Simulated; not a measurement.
`C#C[SiH2][GaH2]` + `[ZnH2]` → `C#[C][ZnH]` + `[SiH3][GaH2]`  (formal exchange of groups at a C–Si bond)

Computed with an electronic-structure code on PBE0-D4/def2-TZVP structures; ΔE is electronic, products minus reactants. CCSD(T)/CBS is the MP2 limit (def2-TZVPP, def2-QZVPP) plus CCSD(T) − MP2 in def2-TZVPP, frozen cores. DFT in def2-TZVPP. For Ga outer-core shells are correlated without core-valence functions, which leaves a few kJ/mol of doubt a bond. Scalar relativity is left out up to krypton.

`C#C[SiH2][GaH2]`:

Cartesian coordinates in Å:
```
C 0.543 2.139 -1.380
C 0.677 1.146 -0.709
Si 0.794 -0.366 0.307
Ga -1.387 -1.305 0.760
H 0.433 3.018 -1.974
H 1.492 -0.023 1.577
H 1.644 -1.352 -0.417
H -2.696 -0.668 0.173
H -1.499 -2.590 1.662
```

`[ZnH2]`:

```xyz
3

Zn    0.000    0.000    0.000
H    -1.505   -0.335    0.091
H     1.505    0.335   -0.091
```

`C#[C][ZnH]`:

Cartesian coordinates in Å:
```
C -0.025 -1.437 0.635
C -0.008 -0.329 0.147
Zn 0.023 1.392 -0.614
H -0.039 -2.413 1.064
H 0.049 2.788 -1.233
```

`[SiH3][GaH2]`:

```xyz
7

Si    0.244    0.513   -0.865
Ga   -0.355   -0.661    1.157
H     1.002    1.761   -0.570
H    -0.935    0.874   -1.699
H     1.130   -0.361   -1.689
H     0.677   -0.783    2.338
H    -1.762   -1.343    1.327
```

CCSD(T)/CBS gives -0.19 eV.

Task: Another level gave -0.14 eV. Which?
A. RPA@PBE/def2-TZVPP
B. B2PLYP/def2-TZVPP
C. PBE-D4/def2-TZVPP
D. B97M-V/def2-TZVPP

Result: C. PBE-D4 -0.14, B2PLYP -0.20, RPA@PBE/def2-TZVPP -0.25, B97M-V -0.08 eV.

Largest T1 diagnostic among the species: 0.016.

The D4 term adds +0.05 eV with B3LYP and +0.03 eV with PBE0; it sums over pairs of atoms, weighted by their polarisabilities, and B3LYP, whose exchange is more repulsive, gets the larger term. Leaving LDA and LC-ωPBE aside and taking each functional with its dispersion term where it has one, the values, not all of them listed here, spread over 0.13 eV, from PBE-QIDH to B97M-V. At CCSD(T), def2-SVP lies −0.12 eV from the extrapolated value and def2-TZVPP −0.04 eV.

B3LYP here is the variant with VWN-RPA as its local correlation; programs differ in this.

Wall-clock times of runs on species here (3 to 9 atoms): PBE-D4/def2-TZVPP single point (4 runs), 0.85 to 4 s each; LC-wPBE/def2-TZVPP single point (4 runs), 1.4 to 4.3 s each; B97M-V/def2-TZVPP single point (4 runs), 1.8 to 15 s each; PBE0-D4/def2-TZVP relaxation (4 runs), 3.4 to 76 s each; MP2/def2-QZVPP single point (2 runs), 9.5 to 35 s each; CCSD(T)/def2-TZVPP single point (2 runs), 14 s to 2.7 min each. They ran on 2 threads of Arm Neoverse V1 or Intel Xeon Platinum 8488C (where recorded). Some hosts were shared with other jobs. The program was a development build.
